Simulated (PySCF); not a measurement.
The same groups moved round the core (azulene methoxy). All species are isolated molecules in the gas phase. One relaxed conformer stands for each flexible species; it need not be the lowest. Strings in code marks are SMILES.

Computed with PBE-D3(BJ)/def2-TZVP // PBE0-D4/def2-SVP in PySCF. Delta-SCF ions had no search for a lower state. Excitations are Tamm–Dancoff values on a coarser integration grid. The basis has no diffuse functions, so Rydberg states are missing or too high.

| species | vertical ionisation energy (Delta-SCF) (eV) | S1 excitation (TDA) (eV) | S1 oscillator strength |
|---|---|---|---|
| `c1c2-c(cc(c2)OC)cccc1` (C–O–C–C torsion 0°) | 7.24 | 2.65 | 0.005 |
| `c12cccc-1ccc(OC)cc2` (C–O–C–C torsion 0°) | 7.11 | 2.51 | 0.004 |
| `COc1cccc2cccc-2c1` (C–O–C–C torsion 180°) | 6.88 | 2.14 | 0.016 |
